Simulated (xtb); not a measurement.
Cl3Fe, sextet, geometry from GFN2-xTB (such geometries of metal compounds can be far from the true shape).

xtb was given this input:
```
$ xtb mol.xyz --gfn 2 --uhf 5 --etemp 3000 --json

# file mol.xyz
4

Fe    -0.09061902    -0.36016981    -0.20402693
Cl     1.97242024    -0.04348847    -0.35061360
Cl    -0.67696321    -0.59021958     1.79126336
Cl    -1.15686324     1.18455599    -1.12860857
```

Task: What does this run give for the total energy (a free energy at this electronic temperature), partial charges in atom order, dipole moment?

Result: 
The total energy (a free energy at this electronic temperature) is -16.835796 Ha and the partial charges in atom order is Fe1 0.70, Cl2 -0.23, Cl3 -0.23, Cl4 -0.23. The dipole moment is 2.31 D. It comes from the pyramidal shape of this geometry: the real free FeCl3 molecule is trigonal planar and has no dipole moment.
